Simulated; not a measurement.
Born–Oppenheimer molecular dynamics of Cl3H3Sn (7 atoms, charge 0, multiplicity 1). It starts at the highest image of a converged band. Of that band: Neighbouring images differ by up to 1.2 eV, so the band resolves the path poorly. A vibrational analysis at the climbing image gives one clearly imaginary mode, 1056i cm⁻¹: a first-order saddle point.

All numbers below come from RKS BLYP-D4/def2-SVP.

```yaml
ensemble: NVE (velocity Verlet)
time_step: 0.5 fs
steps_asked: 200
starting_velocities_drawn_for: 100 K
seed: 5822
```

First frame:

```xyz
7
Properties=species:S:1:pos:R:3
Sn 0.209 -0.207 -0.100
H -0.104 0.051 1.871
Cl 2.417 0.114 -0.919
H -0.594 1.305 -0.421
Cl -1.105 -1.820 -1.250
Cl 1.126 -2.180 1.620
H 0.353 -0.822 2.051
```

(1) How far do the bonds stretch over the last three quarters of this one trajectory? (Pairs bonded in most of those frames.)

Answers

(1) 
| bond | mean (Å) | spread (Å) | shortest | longest |
| --- | --- | --- | --- | --- |
| Sn1–H2 | 1.740 | 0.078 | 1.62 | 1.86 |
| Sn1–Cl3 | 2.413 | 0.018 | 2.38 | 2.44 |
| Sn1–H4 | 1.742 | 0.018 | 1.71 | 1.79 |
| Sn1–Cl5 | 2.406 | 0.007 | 2.40 | 2.42 |
| Cl6–H7 | 1.312 | 0.046 | 1.24 | 1.38 |

Pairs bonded in part of these frames only: Sn1–Cl6 16 %.

Mean temperature of the second half: 1418 K. The conserved energy stayed within 0.17 meV per atom of its start (net change -0.11 meV per atom), so the integration is sound. The kinetic energy rose, since the run started high on the potential surface and went downhill. It ends in pieces (Cl2H2Sn + ClH), so much of that is their flight and rotation, not heat. A run of 0.1 ps of so small a system gives no equilibrium averages. The orbitals stay closed-shell, which can raise the energy where a bond breaks towards radicals; this wasn't checked here.

Time of the run: 2.7 min on 2 threads of Intel(R) Xeon(R) 6975P-C (Granite Rapids) (shared host), peak memory 0.15 GiB.
